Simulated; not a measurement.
The numbers below are computed, except where a source is named.
Zr XVI, 25 electrons, occupied as [Ar] 3d7 (the NIST ground configuration).

Code: a radial shooting solver on a logarithmic mesh with Libxc functionals. Model: scalar-relativistic Kohn-Sham, RPBE, spin-unpolarised, spherical densities, point nucleus.

Energy parts (eV):
total: -95219.315
kinetic: 97990.729
electron-nucleus: -218965.646
Hartree: 28502.348
exchange-correlation: -2746.747

Orbitals (lengths in bohr, moments of r in powers of bohr; r(90%) holds 90 % of the orbital's charge):
| orbital | occ. | eigenvalue (eV) | <1/r> | <r^4> | r(90%) |
|---|---|---|---|---|---|
| 1s | 2 | -18246.21 | 41.26 | 8.867e-06 | 0.0664 |
| 2s | 2 | -2884.398 | 9.269 | 0.001653 | 0.251 |
| 2p | 6 | -2618.028 | 9.027 | 0.001185 | 0.230 |
| 3s | 2 | -778.6025 | 3.275 | 0.07489 | 0.648 |
| 3p | 6 | -691.1071 | 3.135 | 0.07906 | 0.659 |
| 3d | 7 | -551.6966 | 2.941 | 0.07370 | 0.649 |

The highest occupied level is 3d at -551.70 eV. The density falls to 0.001 e/bohr^3 at r = 1.35 bohr. For comparison, the ionisation energy in NIST's Atomic Spectra Database is 573 eV (theoretical). In exact Kohn-Sham theory the highest level is minus the ionisation energy, but local and semilocal functionals leave it too shallow, through self-interaction and a potential that decays too fast; potentials with the right tail come closer. Summed over all electrons, <r^2> = 3.409 bohr^2, which gives a Langevin (diamagnetic) susceptibility term of -2.7 x 10^-6 cm^3/mol.

Beside tabulated values, note that spin-unpolarised runs miss the spin-polarisation part of the exchange energy of open shells.

Cost: the run behind this took 0.07 s of wall time on one thread (processor not recorded).
